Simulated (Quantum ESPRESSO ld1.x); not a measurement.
Input file for ld1.x (Quantum ESPRESSO 7.5):

```
 &input
    atom='Fm',
    iswitch=1,
    rel=2,
    dft='PBESOL',
    config='[Rn] 5f9',
    rel_dist='average',
    verbosity='high',
    lsmall=.true.,
    prefix='ld1',
    max_out_wfc=37,
    file_charge='ld1.rho',
 /
```

Command: `OMP_NUM_THREADS=1 ld1.x < ld1.in > ld1.out`

Output (excerpt):

```
     Program LD1 v.7.5 starts

     --------------------------- All-electron run ----------------------------

     dirac relativistic calculation

     atomic number is100.00
     dft =PBESOL   lsd =0 sic =0 latt =0  beta=0.20 tr2=1.0E-14
     Exchange-correlation= PBESOL
                           (   1   4  10   8   0   0   0)
     mesh =2153 r(mesh) = 100.56757 a.u. xmin = -8.00 dx = 0.00800
     1 Ry =  13.60569312 eV, c = 137.03599908

     n l j   nl                  e(Ry)          e(Ha)          e(eV)
     Spin orbit split results
     1 0 0.5 1S 1( 2.00)  -10480.226659890   -5240.113329945-142590.7477939
     2 0 0.5 2S 1( 2.00)   -2026.067301474   -1013.033650737 -27566.0499504
     2 1 0.5 2P 1( 2.00)   -1957.751783514    -978.875891757 -26636.5699775
     2 1 1.5 2P 1( 4.00)   -1527.553042412    -763.776521206 -20783.4179242
     3 0 0.5 3S 1( 2.00)    -528.257267704    -264.128633852  -7187.3062744
     3 1 0.5 3P 1( 2.00)    -497.439006154    -248.719503077  -6768.0024651
     3 1 1.5 3P 1( 4.00)    -396.145537203    -198.072768601  -5389.8346112
     4 0 0.5 4S 1( 2.00)    -144.476291387     -72.238145693  -1965.7000842
     4 1 0.5 4P 1( 2.00)    -130.310200000     -65.155100000  -1772.9605920
     4 1 1.5 4P 1( 4.00)    -102.798065625     -51.399032813  -1398.6389345
     3 2 1.5 3D 1( 4.00)    -349.462848126    -174.731424063  -4754.6842695
     3 2 2.5 3D 1( 6.00)    -330.037904710    -165.018952355  -4490.3944504
     5 0 0.5 5S 1( 2.00)     -37.021690483     -18.510845241   -503.7057596
     5 1 0.5 5P 1( 2.00)     -31.191240639     -15.595620320   -424.3784483
     5 1 1.5 5P 1( 4.00)     -24.017482004     -12.008741002   -326.7744897
     4 2 1.5 4D 1( 4.00)     -80.941596773     -40.470798387  -1101.2665266
     4 2 2.5 4D 1( 6.00)     -76.067501497     -38.033750749  -1034.9510820
     6 0 0.5 6S 1( 2.00)      -8.950512362      -4.475256181   -121.7779245
     5 2 1.5 5D 1( 4.00)     -15.589775944      -7.794887972   -212.1097073
     5 2 2.5 5D 1( 6.00)     -14.519895523      -7.259947761   -197.5532427
     4 3 2.5 4F 1( 6.00)     -47.262224226     -23.631112113   -643.0353191
     4 3 3.5 4F 1( 8.00)     -45.907849100     -22.953924550   -624.6081068
     6 1 0.5 6P 1( 2.00)      -7.106158014      -3.553079007    -96.6842052
     6 1 1.5 6P 1( 4.00)      -5.782025408      -2.891012704    -78.6684633
     5 3 2.5 5F 1( 3.86)      -5.170012601      -2.585006300    -70.3416049
     5 3 3.5 5F 1( 5.14)      -4.999145154      -2.499572577    -68.0168348
     Averaged results
     1 0     1S 1( 2.00)  -10480.226659890   -5240.113329945-142590.7477939
     2 0     2S 1( 2.00)   -2026.067301474   -1013.033650737 -27566.0499504
     2 1     2P 1( 6.00)   -1670.952622779    -835.476311390 -22734.4686086
     3 0     3S 1( 2.00)    -528.257267704    -264.128633852  -7187.3062744
     3 1     3P 1( 6.00)    -429.910026853    -214.955013427  -5849.2238959
     4 0     4S 1( 2.00)    -144.476291387     -72.238145693  -1965.7000842
     4 1     4P 1( 6.00)    -111.968777083     -55.984388542  -1523.4128204
     3 2     3D 1(10.00)    -337.807882076    -168.903941038  -4596.1103781
     5 0     5S 1( 2.00)     -37.021690483     -18.510845241   -503.7057596
     5 1     5P 1( 6.00)     -26.408734882     -13.204367441   -359.3091426
     4 2     4D 1(10.00)     -78.017139608     -39.008569804  -1061.4772598
     6 0     6S 1( 2.00)      -8.950512362      -4.475256181   -121.7779245
     5 2     5D 1(10.00)     -14.947847691      -7.473923846   -203.3758285
     4 3     4F 1(14.00)     -46.488295583     -23.244147791   -632.5054835
     6 1     6P 1( 6.00)      -6.223402943      -3.111701472    -84.6737106
     5 3     5F 1( 9.00)      -5.072374060      -2.536187030    -69.0131649

     final scf error:  1.4E-15 reached in  38 iterations

     Etot =  -69819.054087 Ry,  -34909.527043 Ha, -949936.624041 eV

     Ekin =   90554.716392 Ry,   45277.358196 Ha, 1232059.682073 eV
     Encl = -184513.954947 Ry,  -92256.977473 Ha,-2510440.247918 eV
     Eh   =   25241.758090 Ry,   12620.879045 Ha,  343431.614462 eV
     Exc  =   -1101.573622 Ry,    -550.786811 Ha,  -14987.672658 eV
```

Run on one thread of a shared host, so times are rough (Intel(R) Xeon(R) Processor @ 2.60GHz): 0.73 s of CPU time, 1.3 s wall, 38 iterations on 2153 mesh points.
